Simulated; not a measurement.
B3LYP has the VWN-RPA correlation part, as in Gaussian. 

## dilithium silole Li2[C4H4Si] (charge 0, multiplicity 1)

Calculation: B3LYP-D3(BJ)/def2-SVPD // PBE-D3(BJ)/def2-SVP.

```json
{
  "HOMO": "-5.15 eV",
  "dipole_moment": "4.47 D",
  "LUMO": "-0.89 eV",
  "HOMO–LUMO gap": "4.26 eV",
  "vertical ionisation energy (Delta-SCF)": "7.13 eV",
  "vertical electron affinity (Delta-SCF)": "0.08 eV",
  "total_energy": "-459.2522 Ha",
  "cost": "around 70 core-seconds (rough)"
}
```

```xyz
11

C      0.7218    -0.7665    -0.0028
C     -0.7211    -0.7672     0.0011
C      1.2764     0.5623    -0.0028
C     -1.2769     0.5611     0.0041
Si    -0.0009     1.9921     0.0022
H      1.3089    -1.7019    -0.0055
H     -1.3073    -1.7031     0.0017
H      2.3739     0.6821    -0.0057
H     -2.3745     0.6799     0.0073
Li     0.0045     0.2286     1.6998
Li    -0.0047     0.2324    -1.6993
```
